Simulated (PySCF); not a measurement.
AgCl (SMILES [Cl][Ag]), singlet, geometry from GFN2-xTB (such geometries of metal compounds can be far from the true shape) (core potentials on Ag).

Input for PySCF:
```python
from pyscf import gto, scf, dft, tdscf

mol = gto.Mole()
mol.atom = '''
    Ag   -0.000000   -0.000000   -0.587250
    Cl    0.000000    0.000000    1.623574
'''
mol.basis = 'def2-svp'
mol.ecp = {'Ag': 'def2-svp'}
mol.charge = 0
mol.spin = 0
mol.verbose = 4
mol.build()

mf = dft.RKS(mol)
mf.xc = 'wb97x'
mf.kernel()
td = mf.TDA()
td.nstates = 5
td.kernel()
td.analyze(verbose=3)
```

Q: Give the dipole moment at the level WB97X/def2-SVP, TDA (PySCF).

A: 5.44 D

Q: Give the nuclear repulsion energy at the level WB97X/def2-SVP, TDA.

A: 77.3125 Eh

Q: What total energy does WB97X/def2-SVP, TDA give?

A: -607.0575 Eh

Q: What is the computed HOMO energy (WB97X/def2-SVP, TDA)?

A: -9.69 eV

Q: Give the number of basis functions at the level WB97X/def2-SVP, TDA.

A: 49

Q: Estimate the excitation energies found that WB97X/def2-SVP, TDA returns for this input.

A: 3.77, 3.77, 4.07, 5.11, 5.11 eV
